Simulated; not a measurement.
Start from `NBCN` and change one atom or group to get `CCCBN`.

PBE0-D4/def2-TZVP geometries, multiplicity 1. Each molecule was computed in one conformer, which needn't be the lowest.

| property | `NBCN` |
| --- | --- |
| LUMO energy (ωB97M-V/def2-TZVPP) / eV | 2.22 |
| LUMO energy (PBE0/def2-TZVPP) / eV | 0.47 |
| size of the dipole moment (ωB97M-V/def2-TZVPP) / D | 2.50 |
| LUMO energy (PBE/def2-TZVPP) / eV | -0.49 |
| HOMO energy (ωB97M-V/def2-TZVPP) / eV | -8.93 |
| size of the dipole moment (PBE/def2-TZVPP) / D | 2.49 |

Question: What does the change do to each property? (Estimate.)

Answer: the program gave:
```
                                          property  `CCCBN`  shift
             LUMO energy (ωB97M-V/def2-TZVPP) / eV     2.32   0.10
                LUMO energy (PBE0/def2-TZVPP) / eV     0.59   0.12
size of the dipole moment (ωB97M-V/def2-TZVPP) / D     1.68  -0.82
                 LUMO energy (PBE/def2-TZVPP) / eV    -0.38   0.11
             HOMO energy (ωB97M-V/def2-TZVPP) / eV   -10.36  -1.43
    size of the dipole moment (PBE/def2-TZVPP) / D     1.73  -0.76
```

With PBE0 the HOMO falls by 1.54 eV and the LUMO rises by 0.12 eV, so the gap widens by about 1.66 eV. PBE moves the HOMO by -1.68 eV and ωB97M-V by -1.43 eV. Dipoles are sizes alone; their direction can turn.

Positive LUMOs are unbound, so they and the gaps depend on the basis.

Wall times of runs on species here (11 to 15 atoms): PBE0-D4/def2-TZVPP single point (2 runs), 2.5 to 3.4 s each on 2 to 4 threads; B97M-V/def2-TZVPP single point, 10 s on 2 threads; PBE0-D4/def2-TZVP relaxation (2 runs), 37 to 65 s each on 2 to 4 threads; PBE0-D4/def2-TZVP vibrational analysis, 2.8 min on 2 threads. They ran on Arm Neoverse V2 or Intel Xeon Platinum 8259CL. The hosts were shared, and the program was a development build.
